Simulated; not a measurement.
One composition, many first guesses: H4O3Si2, drawn as O[SiH]1O[SiH2]O1. Multiplicity 1 throughout.

Start A:

```xyz
9

O      1.3853     0.8723     1.4391
Si    -0.0440     0.0988     0.8865
O     -0.8273     1.0416    -0.3138
Si    -0.4592    -0.1972    -1.4442
O      0.3263    -1.1386    -0.2423
H      1.7549     0.2545     2.1190
H     -0.9466    -0.3438     1.9600
H     -1.6774    -0.8579    -1.9367
H      0.4879     0.2704    -2.4677
```
Charge 0, spin multiplicity 1.

Level of theory: PBE0/def2-TZVP, restricted.

```csv
,start,first stationary point,final structure,point group; torsions H6-O1-Si2-O3 (°),ΔE (kcal/mol)
A,torsions set: H6-O1-Si2-O3 = 180 deg,minimum,same bonds,Cs; 129,1.3
B,torsions set: H6-O1-Si2-O3 = 60 deg,minimum,same bonds,Cs; 129,1.3
C,torsions set: H6-O1-Si2-O3 = 0 deg,minimum,same bonds,Cs; -52,0.0
D,force-field geometry of the drawing,minimum,same bonds,Cs; 129,1.3
```

ΔE is the electronic energy of the final structure above the lowest one found. Bonds are judged by distance (1.2 times the sum of covalent radii, 1.32 for bridging hydrogen, 1.5 where pieces are held stiffly; atoms across a flat four-ring of two O, N, S or halogen bridges, and doubly bridged s-block atoms, are not joined). An optimiser finds the nearest stationary point, so a lower structure may exist. Ring puckers were sampled by these starts alone.
